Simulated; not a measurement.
Compare A (`B[SiH](C)C#C`) with its isomer B (`B[SiH]1CC1=C`).

Isolated molecules relaxed with PBE0-D4/def2-TZVP; ΔE leaves out vibrations. CCSD(T)/CBS is the MP2 limit (def2-TZVPP, def2-QZVPP) plus CCSD(T) − MP2 in def2-TZVPP, frozen cores. Functionals use def2-TZVPP.

Which isomer does CCSD(T)/CBS put lower? Give the gap. (An estimate is asked.)

Computed: A, by 68.0 kJ/mol.

Give E(B) − E(A) in kJ/mol with ωB97M-V, B2PLYP, CCSD/def2-TZVPP, MP2/def2-TZVPP, PBE0-D4, PBE-D4, HF/def2-TZVPP. (An estimate is asked.)

The calculation gave: ωB97M-V 59.2, B2PLYP 66.2, CCSD/def2-TZVPP 74.1, MP2/def2-TZVPP 71.1, PBE0-D4 32.9, PBE-D4 21.5, HF/def2-TZVPP 105.9. None reverses the order clearly.

Largest T1 diagnostic: 0.016.

In def2-TZVPP, CCSD(T) changes the Hartree–Fock value by −38.8 kJ/mol (the triples alone add −7.0 kJ/mol) and MP2 changes it by −34.8 kJ/mol. From PBE to PBE0 (25 % exact exchange), in def2-TZVPP and without D4, E(B) − E(A) moves by +11.0 kJ/mol.

Wall-clock times of runs on species here (12 atoms): PBE-D4/def2-TZVPP single point (2 runs), 2.4 to 2.6 s each; CCSD(T)/def2-TZVPP single point (2 runs), 1.7 to 2.3 min each. They ran on 4 threads of Arm Neoverse V1 or Arm Neoverse V2. The hosts were shared, and the program was a development build.
